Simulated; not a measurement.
All-electron atom: No+ in [Xe] 4f14 5d10 5f14 6p6 7s1 6d2 (not the ground configuration).

All-electron calculation, Dirac Kohn-Sham, PBE, spin-unpolarised, spherical densities, point nucleus; open shells are shared between the two j in proportion to 2j + 1. Program: a radial shooting solver on a logarithmic mesh with Libxc functionals.

Energy parts (Ry):
| part | energy |
|---|---|
| total | -73613.7440 |
| kinetic | 97049.7150 |
| electron-nucleus | -196420.0859 |
| Hartree | 26923.6128 |
| exchange-correlation | -1166.9859 |

Orbitals (lengths in bohr, moments of r in powers of bohr; r(90%) holds 90 % of the orbital's charge):
| orbital | occ. | eigenvalue (Ry) | <1/r> | <r^2> | r(90%) |
|---|---|---|---|---|---|
| 1s1/2 | 2 | -11026.05 | 151.4 | 0.0001916 | 0.0217 |
| 2s1/2 | 2 | -2145.624 | 39.23 | 0.002774 | 0.0762 |
| 2p1/2 | 2 | -2073.893 | 38.99 | 0.001864 | 0.0654 |
| 2p3/2 | 4 | -1596.142 | 25.71 | 0.003020 | 0.0810 |
| 3s1/2 | 2 | -559.2138 | 14.02 | 0.01808 | 0.185 |
| 3p1/2 | 2 | -526.9568 | 13.87 | 0.01608 | 0.178 |
| 3p3/2 | 4 | -413.9047 | 10.34 | 0.02210 | 0.207 |
| 3d3/2 | 4 | -365.6910 | 10.24 | 0.01636 | 0.184 |
| 3d5/2 | 6 | -344.3778 | 9.621 | 0.01792 | 0.191 |
| 4s1/2 | 2 | -151.2600 | 5.998 | 0.08222 | 0.386 |
| 4p1/2 | 2 | -136.3655 | 5.869 | 0.08105 | 0.387 |
| 4p3/2 | 4 | -105.4043 | 4.662 | 0.1064 | 0.441 |
| 4d3/2 | 4 | -82.65341 | 4.491 | 0.1031 | 0.442 |
| 4d5/2 | 6 | -77.23845 | 4.271 | 0.1107 | 0.457 |
| 4f5/2 | 6 | -47.25489 | 4.038 | 0.09903 | 0.448 |
| 4f7/2 | 8 | -45.73322 | 3.955 | 0.1025 | 0.455 |
| 5s1/2 | 2 | -35.80789 | 2.727 | 0.3330 | 0.769 |
| 5p1/2 | 2 | -29.62214 | 2.608 | 0.3541 | 0.797 |
| 5p3/2 | 4 | -21.47966 | 2.142 | 0.4656 | 0.915 |
| 5d3/2 | 4 | -12.62083 | 1.924 | 0.5571 | 1.02 |
| 5d5/2 | 6 | -11.42853 | 1.834 | 0.6021 | 1.06 |
| 6p1/2 | 2 | -3.88509 | 1.016 | 1.952 | 1.90 |
| 6p3/2 | 4 | -2.57261 | 0.8157 | 2.830 | 2.30 |
| 5f5/2 | 6 | -1.64211 | 1.337 | 1.194 | 1.57 |
| 5f7/2 | 8 | -1.46118 | 1.296 | 1.279 | 1.63 |
| 7s1/2 | 1 | -0.85142 | 0.3993 | 11.20 | 4.58 |
| 6d3/2 | 0.8 | -0.69302 | 0.5260 | 7.016 | 3.79 |
| 6d5/2 | 1.2 | -0.62009 | 0.4888 | 8.076 | 4.08 |

The highest occupied level is 6d5/2 at -8.437 eV. Summed over all electrons, <r^2> = 71.79 bohr^2, which gives a Langevin (diamagnetic) susceptibility term of -56.9 x 10^-6 cm^3/mol. The density falls to 0.001 e/bohr^3 at r = 4.53 bohr.

Cost: the calculation behind this took 0.32 s on one thread of Arm Neoverse N1. The host was shared, so the time is rough.
